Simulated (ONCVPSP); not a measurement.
## Pseudopotential generation for Li (Z = 3): ONCV, PBE, scalar-relativistic.

* Element: Li (Z = 3)
* Generator: ONCVPSP 4.0.1
* Type: optimised norm-conserving Vanderbilt (ONCV)
* Functional: PBE
* Relativity: scalar-relativistic
* Frozen core: [He]
* Valence charge: 1
* Reference configuration: 2p1
* Partial waves: s scattering state at 0.37 Ha: rc 4.25 bohr, ncon 4, nbas 7, qcut 1.8 1/bohr, 3 projectors, debl 0.3 Ha; 2p: rc 4.00 bohr, ncon 4, nbas 8, qcut 2.2 1/bohr, 2 projectors, debl 1.4 Ha
* Local potential: polynomial inside 2.70 bohr (lpopt 5, dvloc0 2 Ha)
* Core correction: Teter function, fcfact 3, rcfact 1.75

In the s channel the program set the typed energies aside and used -0.123, 0.177, 0.477 Ha.

All-electron outer shells of the reference configuration (PBE, scalar-relativistic, ld1.x):

```
shell  level (eV)  outermost node (bohr)  outermost maximum (bohr)
   1s      -53.36                      –                      0.36
   2p       -1.56                      –                      3.86
```

Calculated quality:

| Item | Value |
| --- | --- |
| Cutoffs needed | 1.6 Ha and 2.6 Ha (the cutoffs (Ha) at which the residual kinetic energy of the hardest occupied pseudo-wave falls to 1 and 0.1 mHa per electron) The cutoffs count occupied waves only; projector 2 of the p channel, the hardest unoccupied one, needs 15 Ha at the loose tolerance. |
| Ghost test | no bound ghost flagged but for a GHOST(-) flag that falls on a real empty level of the atom; no localised positive-energy state flagged |
| Largest excitation error | -21 meV (all-electron minus pseudo) for 2s1 2p0, out of 2 test configurations |
| rms error of d²Exc/dni dnj | 4.18 mHa without and 2.21 mHa with the model core |

Generation and tests took about 5.1 s on one core of a shared server CPU.
